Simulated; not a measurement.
Values are calculated unless marked as measured or tabulated.
All-electron atom: the einsteinium ion Es2+ in [Rn] 5f11 (the NIST ground configuration). Level of theory: scalar-relativistic Kohn-Sham, LDA (Slater exchange, Perdew-Wang correlation), spin-polarised, spherical densities, finite nucleus; open shells are filled with parallel spins first (spin-orbit coupling, left out, can overturn this in heavy ions); Fermi nuclear charge, rms radius 5.85 fm (estimated from 0.836 A^(1/3) + 0.57 fm) (a radial shooting solver on a logarithmic mesh with Libxc functionals). Some entries of the table are withheld. Estimate them.

orbital,occ.,eigenvalue (Ry),<r> (bohr),<r^2> (bohr^2)
1s down,1,-10209.09,0.01221,0.0002116
1s up,1,-10209.09,0.01221,0.0002116
2s up,1,-1965.678,0.05118,0.003129
2s down,1,-1965.676,0.05118,0.003129
2p up,3,-1588.523,0.04874,0.002918
2p down,3,-1588.521,0.04874,0.002918
3s up,1,-508.4621,0.1323,0.02008
3s down,1,-508.4332,0.1323,0.02007
3p up,3,-405.5116,0.1382,0.02220
3p down,3,-405.4813,0.1382,0.02220
3d up,5,-325.8526,0.1262,0.01861
3d down,5,-325.8278,0.1262,0.01861
4s up,1,-135.5712,0.2843,0.09120
4s down,1,-135.5499,0.2843,0.09121
4p up,3,-102.0328,0.3095,0.1087
4p down,3,-102.0130,0.3095,0.1087
4d up,5,-71.72035,0.3199,0.1176
4d down,5,-71.69850,0.3199,0.1176
4f up,7,-40.84662,0.3101,0.1118
4f down,7,-40.81632,0.3101,0.1117
5s up,1,-31.87217,0.5778,0.3732
5s down,1,-31.78249,0.5773,0.3726
5p up,3,-21.11920,0.6550,0.4816
5p down,3,-21.00910,0.6544,0.4808
5d up,5,-10.79335,0.7582,0.6531
5d down,5,-10.66860,0.7577,0.6523
6s up,1,-5.40719,(1),1.815
6s down,1,-5.29953,(2),1.831
6p up,3,-2.92953,1.614,2.936
6p down,3,-2.85316,1.628,2.988
5f up,7,-1.47121,(3),1.592
5f down,4,-1.35476,(4),1.656

Answer. 
(1) 6s up <r> (bohr): 1.274
(2) 6s down <r> (bohr): 1.279
(3) 5f up <r> (bohr): 1.136
(4) 5f down <r> (bohr): 1.154

The calculation behind this took 0.45 s (wall time) on one thread (processor not recorded).
